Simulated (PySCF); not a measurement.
NMR data sheet: 1,1,2,2-tetrabromoethane

* Formula: C2H2Br4
* SMILES: BrC(Br)C(Br)Br
* Point group of the computed structure: C2
* Degrees of unsaturation: 0
* Carbon signals: 1
* Proton signals: 1

Atom-mapped SMILES (the numbers label the heavy atoms): `[Br:1][CH:2]([Br:3])[CH:4]([Br:5])[Br:6]`. Hydrogens are named by the atom that carries them.

PySCF 2.14 calculation with coordinates at the PBE0-D3(BJ)/def2-SVP level, shielding tensors at PBE0/pcSseg-1 (GIAO) and spin–spin couplings from B3LYP/pcJ-1 (pcSseg-1 on Br); fast rotation and ring inversion assumed for equivalent nuclei, relativity neglected, in vacuum, one computed conformer.

Chemical shifts δ = σref − σ; $^{1}$H (31.27 ppm), $^{13}$C (184.41 ppm) vs TMS, all at this level.

| carbon | δC, type | δH (multiplicity, J in Hz) | HMBC from (abs. J ≥ 3 Hz) | span of the C tensor (ppm) |
| --- | --- | --- | --- | --- |
| C2/C4 | 85.8, CH | 6.03 (s) | H(C2)/H(C4) | 68 |

Selected couplings (Hz, signed; the shortest-range and largest first, 30 at most; isotopes $^{13}$C, $^{1}$H): $^{1}J$(C2,H(C2)) 188.0.

Carbon types of the structure: 2 × CH, which accounts for all hydrogens. δC 85.8: sp3 CH bonded to 2 Br. δH 6.03: hydrogen on an sp3 CH bonded to 2 Br; its carbon carries Br, an electronegative neighbour.

The calculation has no spin–orbit term, so carbons bonded to Br come out too deshielded (the heavy-atom effect is absent). Shifts are as computed. Against solution values, carbons near 30 ppm lie about +2 ppm off and those near 130 ppm about +5 ppm; carbons on Br a further +13 ppm. Of 1211 compounds with measured shifts, 218 miss one by over three times the rms of a fit or turn the order of signals round; such compounds aren't used in these exercises.

Run times: of two timed runs behind this (inputs of 8 atoms), the shorter took 51 s of wall time and the longer 98 s, on one thread (processor not recorded). Of these: PBE0/pcSseg-1 NMR shielding, 51 s.
